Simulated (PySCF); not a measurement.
Structure problem from calculated spectra and properties.

Formula: C7H19NSi.

- NMR, other nuclei: isotropic shieldings of nuclei other than C and H, by class: 196 (1 N), 378 (1 Si) ppm [GIAO B3LYP/pcSseg-1]
- Rotational structure: rotational constants A, B, C: 1.325, 1.132, 0.869 GHz [PBE0-D3(BJ)/def2-SVP]
- 13C NMR: chemical shifts (computed TMS as zero) by class: 49.0 (2 C), 25.8 (4 C), 0.4 (1 C) ppm [GIAO B3LYP/pcSseg-1]
- Dipole: 1.03 D [B3LYP/pcSseg-1]
- 1H NMR: chemical shifts (computed TMS as zero) by class: 4.62 (2 H), 2.83 (2 H), 1.10 (12 H), 0.10 (3 H) ppm [GIAO B3LYP/pcSseg-1]

Gas-phase values; electronic properties from PySCF, density fitting. Levels stand in brackets. Isolated species at its PBE0-D3(BJ)/def2-SVP geometry (one conformer only). Each NMR value is the plain mean over a class of atoms that symmetry, rotation or inversion makes alike.

Question: Propose a structure and show how it fits.

Answer: Numbering: `[CH3:1][SiH2:2][N:3]([CH:4]([CH3:5])[CH3:6])[CH:7]([CH3:8])[CH3:9]`. Its formula, C7H19NSi, gives 0 degrees of unsaturation, so no ring and no π bond. 7 carbons fall into 3 classes; from least to most shielded: sp3 carbon bound to nitrogen [C4/C7] (49.0 ppm, 2 C, up to 8.2 ppm apart in this geometry), methyl carbon [C5/C6/C8/C9] (25.8 ppm, 4 C, up to 4.9 ppm apart in this geometry), Si-methyl carbon [C1] (0.4 ppm). Hydrogen classes from least to most shielded: 2 H on an SiH2 silicon, Si2 (4.62 ppm), 2 H on 2 like atoms (sp3 carbon bound to nitrogen), C4/C7 (2.83 ppm), 12 H on 4 methyl carbons, C5/C6/C8/C9 (1.10 ppm, a mean of values up to 0.5 ppm apart in this geometry), 3 H on an Si-methyl carbon, C1 (0.10 ppm, a mean of values up to 0.5 ppm apart in this geometry). The other shieldings belong to: 196 ppm, silicon-bound nitrogen [N3]; 378 ppm, SiH2 silicon [Si2]. The optimised geometry has point group C1 and is an asymmetric top. Structure: `[SiH2](C)N(C(C)C)C(C)C`. Computed isomers that give other values at the same levels: `CC(C)[Si@@H](N)C(C)(C)C` (13C chemical shifts (computed TMS as zero) by class: 27.7 (3 C), 22.5 (1 C), 20.0 (1 C), 19.7 (1 C), 14.4 (1 C) ppm); `CC[C@@H](C)N([SiH3])C(C)C` (13C chemical shifts (computed TMS as zero) by class: 53.9 (1 C), 50.2 (1 C), 31.9 (1 C), 27.5 (1 C), 23.8 (1 C), 23.5 (1 C), 14.6 (1 C) ppm); `CC(C)N([SiH3])C(C)(C)C` (rotational constant A: 1.563 GHz; this holds for the one conformer computed). The assignments are read from this structure; whether some other isomer fits the data as well wasn't checked.

Shape of the structure used: `[CH3:1][SiH2:2][N:3]([CH:4]([CH3:5])[CH3:6])[CH:7]([CH3:8])[CH3:9]`: C1–Si2–N3–C4 102°, Si2–N3–C4–C5 71°, Si2–N3–C7–C8 -121°.

Wall time of the runs with 28 atoms in the input: B3LYP/pcSseg-1 NMR shielding (3 runs), 1.9 to 2.8 min each; PBE0-D3(BJ)/def2-SVP geometry optimisation (2 runs), 3.3 to 21 min each. They ran on one thread of Arm Neoverse N1 or Intel Xeon at 2.5 GHz (where recorded). This isn't a like-for-like benchmark. Some hosts were shared with other jobs.
